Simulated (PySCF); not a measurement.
## Energy profile

The step: CH₄BFO ([CH3][B]([OH])[F]) → CH₃BO ([CH3][B][O]) + HF; bonds formed: F2–H4; bonds broken: B1–F2, O3–H4 (atoms numbered as in the saddle structure below).

```tsv
atom	x (Å)	y (Å)	z (Å)
B1	-0.4218	0.0398	-0.3683
F2	0.6054	-0.8582	-1.5073
O3	-1.3582	0.1170	-1.2081
H4	-0.3974	-0.5558	-1.8489
C5	0.2612	0.2738	0.9829
H6	-0.3924	0.8371	1.6506
H7	1.1931	0.8270	0.8473
H8	0.5101	-0.6807	1.4520
```

Electronic energies by CCSD(T) at an estimated basis limit (MP2 extrapolated from triple and quadruple zeta, plus CCSD(T) − MP2 in triple zeta), on PBE0-D4/def2-TZVP structures; CH₄BFO, singlet; no counterpoise correction. Computed with PySCF 2.14 with density fitting (its default auxiliary sets; JK sets also for MP2 and CCSD(T)) (basis: def2-TZVPP and def2-QZVPP); correlated methods freeze the cores. Extrapolation: Hartree–Fock as exp(−7.88 √X), correlation as X^−2.97.

(1) Give the profile in eV, counted from the start structure. (To be estimated.)

No T1 diagnostic of these runs exceeds 0.017.

## Answers

(1) By the calculation:
```json
{"point": "start structure", "eV": "0.000"}
{"point": "saddle", "eV": "2.474"}
{"point": "end structure", "eV": "1.518"}
{"point": "separated: CH₃BO (linked as [CH3][B][O]; B1, O3, C5, H6, H7, H8; singlet) + HF (F2, H4; singlet)", "eV": "1.917"}
```

For scale, one of the runs: CCSD(T)/def2-TZVPP, 180 basis functions, launched by `OMP_NUM_THREADS=4 python run.py`. The run took 4 min on 4 CPU threads of an Arm Neoverse V2 (shared host), with 2 GiB of host memory at its peak.
